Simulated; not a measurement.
Reactions of C3H4ClF (`CC(Cl)=CF`).

Computed with an electronic-structure code on PBE0-D4/def2-TZVP structures; ΔE is electronic, products minus reactants. CCSD(T)/CBS adds triple-zeta CCSD(T) − MP2 to the extrapolated MP2 energy (def2 sets, frozen cores). Small cases extrapolate CCSD(T) itself. Double bonds are as drawn, so ΔE can hold a change between cis and trans. Functionals use def2-TZVPP. Open shells (•) are unrestricted, without spin–orbit coupling. Spin–orbit coupling would lower the free atoms: a little for C, Cl, F. For Br outer-core shells are correlated without core-valence functions, so the limit isn't a true one: a few kJ/mol of doubt a bond, and 10 to 20 or more in all where bonds break to atoms. Scalar relativity is left out up to krypton. One conformer a species, not always the lowest.

```json
{"reaction": "`C/C(Cl)=C/F` → `F/C=C/Cl` + `[CH2]` (triplet)", "CCSD(T)/CBS(def2) (kJ/mol)": "457"}
{"reaction": "`C/C(Cl)=C/F` + H–F → `C/C(F)=C\\F` + HCl", "CCSD(T)/CBS(def2) (kJ/mol)": "?"}
{"reaction": "`C/C(Cl)=C/F` + HCl → `C/C(Cl)=C\\Cl` + H–F", "CCSD(T)/CBS(def2) (kJ/mol)": "-30"}
{"reaction": "`C/C(Cl)=C/F` + `OB(Cl)Cl` → `COB(Cl)Cl` + `F/C=C/Cl`", "CCSD(T)/CBS(def2) (kJ/mol)": "73"}
{"reaction": "`C/C(Cl)=C/F` + H₂ → `F/C=C/Cl` + CH₄", "CCSD(T)/CBS(def2) (kJ/mol)": "?"}
{"reaction": "`C/C(Cl)=C/F` + H₂O → `C/C(Cl)=C\\O` + H–F", "CCSD(T)/CBS(def2) (kJ/mol)": "-12"}
{"reaction": "`C/C(Cl)=C/F` + `BN` → `BN/C(C)=C\\F` + HCl", "CCSD(T)/CBS(def2) (kJ/mol)": "?"}
{"reaction": "`C/C(Cl)=C/F` → 3 C• + Cl• + F• + 4 H•", "CCSD(T)/CBS(def2) (kJ/mol)": "3542"}
{"reaction": "`C/C(Cl)=C/F` + HBr → `F/C=C(/Cl)Br` + CH₄", "CCSD(T)/CBS(def2) (kJ/mol)": "42"}
{"reaction": "`C/C(Cl)=C/F` + `CC(C)CS` → `CC(C)C(C)S` + `F/C=C/Cl`", "CCSD(T)/CBS(def2) (kJ/mol)": "20"}
```

(1) Fill in the missing values. (An estimate is asked.)

Largest T1 diagnostic: 0.013, for `BN/C(C)=C\F`.

Extrapolated directly: `C/C(Cl)=C/F` → 3 C• + Cl• + F• + 4 H•.

Answers

(1) The program gave: `C/C(Cl)=C/F` + H–F → `C/C(F)=C\F` + HCl: +27.2 kJ/mol; `C/C(Cl)=C/F` + H₂ → `F/C=C/Cl` + CH₄: -45.7 kJ/mol; `C/C(Cl)=C/F` + `BN` → `BN/C(C)=C\F` + HCl: -21.1 kJ/mol.

Wall times of runs on species here (2 to 18 atoms): PBE0-D4/def2-TZVPP single point (19 runs), 0.05 to 17 s each on 2 to 4 threads, plus one NVIDIA H100 GPU for 2 of the runs; PBE0-D4/def2-TZVP vibrational analysis (14 runs), 0.15 s to 2.5 min each on 2 to 4 threads; CCSD(T)/def2-TZVPP single point (19 runs), 0.1 s to 4.8 min each on 2 to 4 threads, plus one NVIDIA H100 GPU for 4 of the runs; PBE0-D4/def2-TZVP relaxation (19 runs), 0.15 to 41 s each on 2 to 4 threads, plus one NVIDIA H100 GPU for 3 of the runs. They ran on various AMD EPYC, Arm Neoverse and Intel Xeon processors (where recorded). Some hosts and some GPUs were shared, so the times are rough. The program was a development build.
